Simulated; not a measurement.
Species: B2+. Configuration: [He] 2s1.

Calculated with a radial shooting solver on a logarithmic mesh with Libxc functionals: Dirac Kohn-Sham, SOGGA, spin-unpolarised, spherical densities, finite nucleus; Fermi nuclear charge, rms radius 2.406 fm.

Energy parts (hartree):
| part | energy |
|---|---|
| total | -23.22002 |
| kinetic | 23.17632 |
| electron-nucleus | -50.89905 |
| Hartree | 7.54853 |
| exchange-correlation | -3.04582 |

Orbitals (lengths in bohr, moments of r in powers of bohr; r(max) is where P^2 peaks; r(90%) holds 90 % of the orbital's charge):
orbital  occ.  eigenvalue (hartree)  r(90%)    <r^4>  r(max)   <r^2>  small-component weight
1s1/2       2              -7.71007   0.591  0.05708  0.2109  0.1467                2.88e-04
2s1/2       1              -1.14558    2.54    17.37   1.382   3.183                4.00e-05

The highest occupied level is 2s1/2 at -31.173 eV. The electron density at the nucleus is 72.04 e/bohr^3. Summed over all electrons, <r^2> = 3.477 bohr^2, which gives a Langevin (diamagnetic) susceptibility term of -2.75 x 10^-6 cm^3/mol. The density falls to 0.001 e/bohr^3 at r = 2.88 bohr. For comparison, the ionisation energy in NIST's Atomic Spectra Database is 37.931 eV (measured). In exact Kohn-Sham theory the highest level is minus the ionisation energy, but local and semilocal functionals leave it too shallow, through self-interaction and a potential that decays too fast; potentials with the right tail come closer.

Beside tabulated values, note that spin-unpolarised runs miss the spin-polarisation part of the exchange energy of open shells.

Timing: the run behind this took 0.04 s (wall time) on one thread (processor not recorded).
